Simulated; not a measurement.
Isolated molecules relaxed with PBE0-D4/def2-TZVP; ΔE leaves out vibrations. CCSD(T)/CBS adds triple-zeta CCSD(T) − MP2 to the extrapolated MP2 energy (def2 sets, frozen cores). DFT in def2-TZVPP. Each species was taken in one conformer, which may not be the lowest.

`C[SiH](O)CF` + `C=C[Si](N)(O)[SiH3]` → `C[SiH]([SiH3])CF` + `C=C[Si](N)(O)O`  (redistribution)

Q: Is it downhill or uphill in electronic energy at CCSD(T)/CBS, and by how much? (Estimate.)

A: the program gave: Downhill: ΔE = -0.26 eV.

Q: What do these levels give: PBE-D4, r2SCAN-D4, r2SCAN, PBE0, CCSD/def2-TZVPP, HF/CBS(def2)? (Best estimate.)

A: The calculation gave: PBE-D4 -0.25, r2SCAN-D4 -0.27, r2SCAN -0.27, PBE0 -0.27, CCSD/def2-TZVPP -0.28, HF/CBS(def2) -0.27 eV.

Largest T1 diagnostic among the species: 0.012.

Wall-clock time of a run on species here: PBE0-D4/def2-TZVP vibrational analysis, 2.9 min. It ran on 4 threads of Intel Xeon Platinum 8259CL. Shared host; development build.
